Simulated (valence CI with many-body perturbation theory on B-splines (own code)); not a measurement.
# Isoelectronic trend, 31 electrons, Bk66+ to Ds79+

Level of theory: configuration interaction combined with many-body perturbation theory (CI+MBPT): three valence electrons over a frozen Dirac-Fock core [Ar] 3d10, radial functions for each j: 11 s, 11 p, 9 d, 7 f, 5 g, 2 h, 1 i, with the one-electron correlation potential Σ1, the two-electron term Σ2, the three-electron term Σ3, Breit, model QED; selected CI, second order for the rest (own B-spline code, finite nucleus). Basis and details of the method differ along the sequence, and some ions are missing.

Excitation energies in eV above the lowest level of each ion. Labels name the leading LS component, so a column can jump where levels mix; a blank means that no level of the computed list carries the label, and where several do, the lowest of them is shown. The ionisation energies from NIST are mostly theoretical or semi-empirical. By estimate, excited configurations hold to about 0.1 % in light ions and 0.5 % in heavy ones, terms of the ground configuration to 0.5 to 2 %, and small fine-structure intervals to 10 cm⁻¹ or more; near the neutral end and where shells cross, configurations can be misplaced by 0.1 to 0.6 eV.

```csv
Ion,Lowest level,IE (eV),"IE, NIST (eV)",4s 4p2 4P_1/2,4s2 4p 2P°_3/2,4s 4p2 2D_5/2,4s2 4d 2D_3/2,4p3 2P°_3/2,4s 4p 4d 4F°_5/2,4s 4p 4d 2F°_7/2
Bk66+,4s2 4p 2P°_1/2,5037.5,5040 ± 40,163.3,422.6,577.7,670.5,756.9,812.5,906.5
Cf67+,4s2 4p 2P°_1/2,5194.2,5190 ± 40,166.5,447.4,605.6,699.2,788.1,844.1,942.7
Es68+,4s2 4p 2P°_1/2,5354,5350 ± 50,169.8,473.4,634.7,729.2,820.7,877.0,980.4
Fm69+,4s2 4p 2P°_1/2,5517.2,5510 ± 50,173.1,500.8,665.2,760.6,854.6,911.2,1020
Md70+,4s2 4p 2P°_1/2,5683.8,5680 ± 60,176.4,529.6,697.1,793.4,890.0,947.0,1061
No71+,4s2 4p 2P°_1/2,5853.9,5850 ± 60,179.7,559.9,730.6,827.7,927.0,984.2,1103
Lr72+,4s2 4p 2P°_1/2,6027.5,6030 ± 70,182.9,591.7,765.5,863.6,965.3,1023,1147
Rf73+,4s2 4p 2P°_1/2,6204.8,6200 ± 90,186.2,625.2,802.2,901.1,1005,1063,1194
Db74+,4s2 4p 2P°_1/2,6385.8,6380 ± 90,189.5,660.5,840.5,940.5,1047,1106,1242
Sg75+,4s2 4p 2P°_1/2,6570.7,6570 ± 100,192.8,697.5,880.7,981.6,1091,1150,1292
Bh76+,4s2 4p 2P°_1/2,6759.6,6760 ± 110,196.0,736.6,922.8,1025,1136,1196,1345
Hs77+,4s2 4p 2P°_1/2,6952.5,6950 ± 120,199.2,777.6,967.0,1070,1184,1244,1399
Mt78+,4s2 4p 2P°_1/2,7149.6,7150 ± 120,202.2,820.8,1013,1117,1233,1294,1456
Ds79+,4s2 4p 2P°_1/2,7351,7350 ± 140,205.1,866.3,1061,1167,1285,1346,1515
```

(1) Does the computed ground configuration or its J change in this range?

Shares of the ionisation energy in eV, for some of the ions:

```tsv
Ion	Σ1	Σ2	Σ3	Breit	QED
Bk66+	2.36	0.187	-0.0614	-9.07	-0.577
Es68+	2.41	0.219	-0.0623	-9.95	-0.688
Md70+	2.46	0.253	-0.0631	-10.9	-0.815
Lr72+	2.52	0.289	-0.0639	-11.9	-0.957
Db74+	2.57	0.328	-0.0647	-13.1	-1.12
Bh76+	2.63	0.371	-0.0655	-14.3	-1.29
Mt78+	2.69	0.417	-0.0662	-15.6	-1.49
```

## Answers

(1) No, it stays 4s2 4p with J = 1/2; its leading component is 100 % 2P° at the start and 100 % 2P° at the end, where the leading jj configuration holds 100 %.

Timing: 14 timed runs behind this took 94 s to 3.2 min of wall time each (median 1.9 min), on one thread of various Arm Neoverse and Intel Xeon processors. The hosts were shared with other jobs, which can slow a run.
